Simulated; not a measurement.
Values are calculated unless marked as measured or tabulated.
Question: All-electron atom: Fl6+ in [Rn] 5f14 6d(3/2: 4, 5/2: 4) (not the ground configuration). Code: a radial shooting solver on a logarithmic mesh with Libxc functionals. Model: Dirac Kohn-Sham, PBE, spin-unpolarised, spherical densities, finite nucleus; Fermi nuclear charge, rms radius 6.1 fm (estimated from 0.836 A^(1/3) + 0.57 fm). Some entries of the table are withheld. Estimate them.

| orbital | occ. | eigenvalue (hartree) | r(max) (bohr) | <r> (bohr) |
|---|---|---|---|---|
| 1s1/2 | 2 | -7386.388 | 0.005021 | 0.009488 |
| 2s1/2 | 2 | -1516.196 | 0.03342 | 0.03886 |
| 2p1/2 | 2 | -1481.243 | 0.02144 | 0.02992 |
| 2p3/2 | 4 | -1039.759 | 0.03385 | 0.04369 |
| 3s1/2 | 2 | (1) | 0.09661 | 0.1034 |
| 3p1/2 | 2 | -391.9572 | 0.08752 | 0.09524 |
| 3p3/2 | 4 | -284.9003 | 0.1115 | 0.1198 |
| 3d3/2 | 4 | (2) | 0.08411 | 0.1020 |
| 3d5/2 | 6 | (3) | 0.08990 | 0.1085 |
| 4s1/2 | 2 | -120.0376 | 0.2142 | 0.2219 |
| 4p1/2 | 2 | -111.0641 | 0.2081 | 0.2170 |
| 4p3/2 | 4 | -80.38855 | 0.2518 | 0.2615 |
| 4d3/2 | 4 | -66.27436 | 0.2377 | 0.2527 |
| 4d5/2 | 6 | -61.42121 | 0.2488 | 0.2643 |
| 4f5/2 | 6 | -42.92501 | 0.2028 | 0.2434 |
| 4f7/2 | 8 | -41.48888 | 0.2075 | 0.2488 |
| 5s1/2 | 2 | -33.66963 | 0.4259 | 0.4378 |
| 5p1/2 | 2 | -29.59193 | 0.4287 | 0.4436 |
| 5p3/2 | 4 | -20.70005 | 0.5099 | 0.5301 |
| 5d3/2 | 4 | -14.71895 | 0.5254 | 0.5581 |
| 5d5/2 | 6 | -13.47526 | 0.5478 | 0.5833 |
| 6s1/2 | 2 | -8.54975 | 0.8373 | 0.8833 |
| 6p1/2 | 2 | -7.03085 | 0.8744 | 0.9348 |
| 5f5/2 | 6 | -6.37799 | 0.5836 | 0.6648 |
| 5f7/2 | 8 | -6.10589 | 0.5956 | 0.6803 |
| 6p3/2 | 4 | -5.05750 | 1.061 | 1.144 |
| 6d3/2 | 4 | -3.22589 | 1.226 | 1.370 |
| 6d5/2 | 4 | -3.03332 | 1.288 | 1.440 |

Answer: 
(1) 3s1/2 eigenvalue (hartree): -409.8963
(2) 3d3/2 eigenvalue (hartree): -255.9961
(3) 3d5/2 eigenvalue (hartree): -238.1414

Cost: the run behind this took 0.16 s (wall time) on one thread (processor not recorded).
